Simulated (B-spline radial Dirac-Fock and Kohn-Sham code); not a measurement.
## The N5-O23O23 Auger spectrum of Pa⁴⁺

System: the Pa⁴⁺ ion, configuration [Rn] 5f1.

Level of theory: Dirac-Fock energy differences between relaxed states, corrected for Breit and QED terms; an atomic code on a B-spline grid. The two-hole levels come from diagonalising the Coulomb interaction among the jj configurations; intensities are independent-particle Coulomb rates. Kinetic energies are from the vacuum level. The model has no electron correlation. Open outer shells are spectators and are not coupled to the holes.

```
kinetic energy (eV)  J  leading jj holes (weight)  leading LS term (weight)  intensity (%)
              145.0  0                O2O2 (1.00)                ³P0 (0.62)            5.1
              197.0  2                O2O3 (1.00)                ¹D2 (0.70)           72.1
              199.7  1                O2O3 (1.00)                ³P1 (1.00)            1.8
              244.2  0                O3O3 (1.00)                ¹S0 (0.62)            0.8
              249.4  2                O3O3 (1.00)                ³P2 (0.70)           20.2
```

The strongest line, by its leading LS label ¹D2, lies at 197.0 eV. The mean weight of the leading component is 1.00 in jj and 0.73 in LS coupling, so jj labels describe these levels better.

Values without a named source are computed, but for edge energies of neutral atoms, which are taken from tables.
